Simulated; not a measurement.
Bk2+, configuration [Hg] 5f9 6p5 7p1 (not the ground configuration).

All-electron calculation, scalar-relativistic Kohn-Sham, XLYP, spin-polarised, spherical densities, point nucleus; open shells are filled with parallel spins first (spin-orbit coupling, left out, can overturn this in heavy ions). Program: a radial shooting solver on a logarithmic mesh with Libxc functionals.

Energy parts (eV):
part                       energy
total                  -872905.69
kinetic                1054475.12
electron-nucleus      -2233585.03
Hartree                 320423.44
exchange-correlation    -14219.22

Orbitals (lengths in bohr, moments of r in powers of bohr; r(90%) holds 90 % of the orbital's charge):
| orbital | occ. | eigenvalue (eV) | r(90%) | <r^2> |
|---|---|---|---|---|
| 1s up | 1 | -132410.0 | 0.0234 | 0.0002237 |
| 1s down | 1 | -132409.9 | 0.0234 | 0.0002237 |
| 2s up | 1 | -25286.54 | 0.0826 | 0.003321 |
| 2s down | 1 | -25286.50 | 0.0826 | 0.003321 |
| 2p up | 3 | -20561.51 | 0.0819 | 0.003068 |
| 2p down | 3 | -20561.45 | 0.0819 | 0.003068 |
| 3s up | 1 | -6505.200 | 0.200 | 0.02130 |
| 3s down | 1 | -6504.561 | 0.200 | 0.02130 |
| 3p up | 3 | -5211.385 | 0.212 | 0.02340 |
| 3p down | 3 | -5210.708 | 0.212 | 0.02340 |
| 3d up | 5 | -4187.584 | 0.200 | 0.01958 |
| 3d down | 5 | -4187.046 | 0.200 | 0.01958 |
| 4s up | 1 | -1721.533 | 0.419 | 0.09719 |
| 4s down | 1 | -1721.090 | 0.419 | 0.09720 |
| 4p up | 3 | -1300.330 | 0.460 | 0.1154 |
| 4p down | 3 | -1299.956 | 0.460 | 0.1153 |
| 4d up | 5 | -910.8298 | 0.487 | 0.1251 |
| 4d down | 5 | -910.4145 | 0.487 | 0.1250 |
| 4f up | 7 | -509.5141 | 0.495 | 0.1203 |
| 4f down | 7 | -508.8781 | 0.495 | 0.1203 |
| 5s up | 1 | -406.0358 | 0.847 | 0.4037 |
| 5s down | 1 | -404.0332 | 0.845 | 0.4023 |
| 5p up | 3 | -272.8676 | 0.967 | 0.5196 |
| 5p down | 3 | -270.3193 | 0.964 | 0.5173 |
| 5d up | 5 | -142.1706 | 1.15 | 0.7096 |
| 5d down | 5 | -139.1362 | 1.15 | 0.7061 |
| 5f up | 7 | -24.2595 | 1.89 | 1.705 |
| 5f down | 2 | -21.0518 | 1.96 | 1.805 |
| 6s up | 1 | -75.3942 | 1.87 | 1.935 |
| 6s down | 1 | -72.1183 | 1.88 | 1.961 |
| 6p up | 3 | -43.7630 | 2.35 | 3.001 |
| 6p down | 2 | -41.1353 | 2.40 | 3.108 |
| 6d up | 0 | -17.1466 | 3.74 | 7.121 |
| 6d down | 0 | -15.8615 | 3.87 | 7.653 |
| 6f up | 0 | -5.4921 | 8.55 | 38.43 |
| 7s up | 0 | -18.2264 | 4.53 | 11.31 |
| 7s down | 0 | -17.4981 | 4.54 | 11.47 |
| 7p up | 1 | -12.2840 | 5.79 | 18.57 |
| 7p down | 0 | -11.5468 | 5.78 | 18.47 |

The highest occupied level is 7p up at -12.284 eV. The configuration is held as typed, so some empty levels lie below it. Spin moment in Bohr magnetons: 7. Summed over all electrons, <r^2> = 68.45 bohr^2, which gives a Langevin (diamagnetic) susceptibility term of -54.2 x 10^-6 cm^3/mol. The density falls to 0.001 e/bohr^3 at r = 4.64 bohr.

Time and hardware: the calculation behind this needed 0.45 s (wall time) on one thread of Arm Neoverse V2. The host was shared, so the time is rough.
